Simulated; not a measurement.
Reactions of C₂H₉NSi₂, SMILES `C=C[SiH2]N[SiH3]`.

Gas-phase electronic energies from the program, PBE0-D4/def2-TZVP geometries. CBS: MP2 limit from def2 TZ/QZ plus the TZ coupled-cluster correction, frozen cores. This one scheme is used for every species. Double bonds are as drawn, so ΔE can hold a change between cis and trans. Functionals use def2-TZVPP. Elements past krypton have def2 core potentials. For Ge, Mg, Sb outer-core shells are correlated without core-valence functions, which leaves a few kJ/mol of doubt a bond. Scalar relativity is left out up to krypton. One conformer a species, not always the lowest.

```tsv
reaction	B2PLYP (kJ/mol)	ωB97M-V (kJ/mol)	CCSD(T)/CBS(def2) (kJ/mol)
`C=C[SiH2]N[SiH3]` + `[NH2][SbH2]` → `[SiH3][NH][SbH2]` + `C=C[SiH2]N`	0	-1	-1
`C=C[SiH2]N[SiH3]` + `O=COCS` → `[SiH3]N[SiH2]S` + `C=CCOC=O`	-89	-88	-90
`C=C[SiH2]N[SiH3]` + `C[O][Mg][SH]` → `[SiH3][O][Mg][SH]` + `C=C[SiH2]NC`	-80	-79	-82
`C=C[SiH2]N[SiH3]` → `N[Si]1([SiH3])CC1`	95	85	92
`C=C[SiH2]N[SiH3]` + `O[SiH](O)[SiH2]F` → `C=C[SiH2][SiH](O)O` + `F[SiH2]N[SiH3]`	-27	-29	-29
`C=C[SiH2]N[SiH3]` + `CCNC(C)(C)C` → `CCN([SiH3])C(C)(C)C` + `C=C[SiH2]N`	22	14	16
`C=C[SiH2]N[SiH3]` + `C/C=C\OC` → `CO/C=C/[SiH3]` + `C=C[SiH2]NC`	86	84	87
`C=C[SiH2]N[SiH3]` + `C[SiH](F)Cl` → `F[SiH]([SiH3])Cl` + `C=C[SiH2]NC`	161	165	163
`C=C[SiH2]N[SiH3]` + `CB(O)[SiH3]` → `CB(O)[SiH2][SiH3]` + `C=C[SiH2]N`	51	50	49
`C=C[SiH2]N[SiH3]` + `[OH][GeH2][SiH3]` → `[OH][GeH]([SiH3])[SiH3]` + `C=C[SiH2]N`	40	39	38
```

Largest T1 diagnostic: 0.015, for `O=COCS`.

Wall-clock times of runs on species here (6 to 25 atoms): PBE0-D4/def2-TZVPP single point (24 runs), 0.9 to 6.5 s each on 2 to 4 threads, plus one NVIDIA H100 GPU for 3 of the runs; PBE0-D4/def2-TZVP vibrational analysis (19 runs), 32 s to 5.3 min each on 2 to 4 threads, plus one NVIDIA H100 GPU for one of the runs. They ran on various AMD EPYC, Arm Neoverse and Intel Xeon processors (where recorded). Some hosts and some GPUs were shared, so the times are rough. The program was a development build.
